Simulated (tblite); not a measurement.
Calculated harmonic vibrations of the isolated species, GFN2-xTB (tblite), most abundant isotopes, no scaling. Against measured fundamentals such values can be off by several per cent, at times by over 20. Modes of hydrogen on silicon can be 10 to 20 % off. One conformer each. Thermal functions are those of the rigid rotor and harmonic oscillator, without mixing of conformers.

Question: Order these by their zero-point energy, highest first (kJ/mol).
A. `Clc1cccc(F)n1`
B. `CC(C)/C(=N\N)C(F)(F)F`
C. `C=C(/C=C/C=C\F)c1ccco1`
D. `C[C@@H]1[C@H]([SiH3])CP1C`
E. `F[C@@H]1CCC(C(F)(F)F)=CO1`

Answer: D (422.3), C (413.4), B (375.9), E (301.8), A (179.5).

| SMILES | atoms | mass (u) | symmetry number | modes under 300 cm⁻¹ | ZPE (kJ/mol) | S translation (J/(mol K)) | S rotation | S vibration | S | Cp |
| --- | --- | --- | --- | --- | --- | --- | --- | --- | --- | --- |
| C[C@@H]1[C@H]([SiH3])CP1C | 20 | 132.05 | 1 | 9 | 422.3 | 169.8 | 121.0 | 111.6 | 402.4 | 167.5 |
| C=C(/C=C/C=C\F)c1ccco1 | 21 | 164.06 | 1 | 8 | 413.4 | 172.5 | 131.0 | 145.3 | 448.7 | 184.2 |
| CC(C)/C(=N\N)C(F)(F)F | 19 | 154.07 | 1 | 9 | 375.9 | 171.7 | 124.0 | 133.2 | 428.9 | 178.3 |
| F[C@@H]1CCC(C(F)(F)F)=CO1 | 17 | 170.04 | 1 | 5 | 301.8 | 172.9 | 126.2 | 116.5 | 415.6 | 160.1 |
| Fc1cccc(Cl)n1 | 11 | 130.99 | 1 | 3 | 179.5 | 169.7 | 120.4 | 50.0 | 340.0 | 108.0 |

Entropies and Cp are for 298.15 K and 1 bar.

Run times: 3 of the runs behind this (GFN2-xTB harmonic vibrations; inputs of 17 to 21 atoms) needed 0.63 to 1.1 s of wall time each, on one thread of various Arm Neoverse processors. The hosts were shared with other jobs, which can slow a run.
